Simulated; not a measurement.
Reactions of `BC(F)C[SiH3]`.

Calculated with an electronic-structure code (gas phase, PBE0-D4/def2-TZVP geometries, no zero-point term in ΔE). CCSD(T)/CBS adds triple-zeta CCSD(T) − MP2 to the extrapolated MP2 energy (def2 sets, frozen cores). This one scheme is used for every species. Functionals use def2-TZVPP. For As, Br outer-core shells are correlated without core-valence functions, which leaves a few kJ/mol of doubt a bond. Scalar relativity is left out up to krypton. Each species was taken in one conformer, which may not be the lowest. Close contacts that the SMILES don't draw, and that count in the energies: Br···B 2.28 Å in `BC(F)Br`.

```csv
reaction,PBE-D4 (kcal/mol),PBE0-D4 (kcal/mol),CCSD(T)/CBS(def2) (kcal/mol)
`BC(F)C[SiH3]` + `[OH][Al]([OH])[SH]` → `[OH][Al]([SH])[O][SiH3]` + `BC(C)F`,-24.0,-26.2,-28.2
`BC(F)C[SiH3]` + `[AsH3]` → `[SiH3][AsH2]` + `BC(C)F`,-9.3,-9.7,-8.9
`BC(F)C[SiH3]` + HBr → `BC(F)Br` + `C[SiH3]`,-7.0,-4.7,-2.6
`BC(F)C[SiH3]` + `O[SiH](Cl)Cl` → `[SiH3]O[SiH](Cl)Cl` + `BC(C)F`,-22.1,-24.1,-26.6
`BC(F)C[SiH3]` + `BN[SiH2]Cl` → `BN([SiH3])[SiH2]Cl` + `BC(C)F`,-8.6,-9.9,-11.6
`BC(F)C[SiH3]` + `OBCCl` → `BC(Cl)BO` + `FCC[SiH3]`,-4.5,-4.8,-4.8
`BC(F)C[SiH3]` + H₂O → `BO` + `FCC[SiH3]`,-34.1,-34.4,-34.3
`BC(F)C[SiH3]` + `CO[SiH2]N` → `BN[SiH2]OC` + `FCC[SiH3]`,-31.7,-32.3,-32.8
`BC(F)C[SiH3]` + `S[SiH]1CO1` → `[SiH3]S[SiH]1CO1` + `BC(C)F`,-15.9,-16.7,-16.5
`BC(F)C[SiH3]` + `CS[SiH2]O` → `BO[SiH2]SC` + `FCC[SiH3]`,-31.0,-31.9,-33.0
```

Largest T1 diagnostic: 0.014, for `BO`.

Wall times of runs on species here (2 to 13 atoms): PBE-D4/def2-TZVPP single point (24 runs), 0.25 to 5.5 s each; PBE0-D4/def2-TZVP vibrational analysis (17 runs), 0.8 s to 5.4 min each. They ran on 2 to 4 threads of various AMD EPYC, Arm Neoverse and Intel Xeon processors (where recorded). Some hosts were shared with other jobs. The program was a development build.
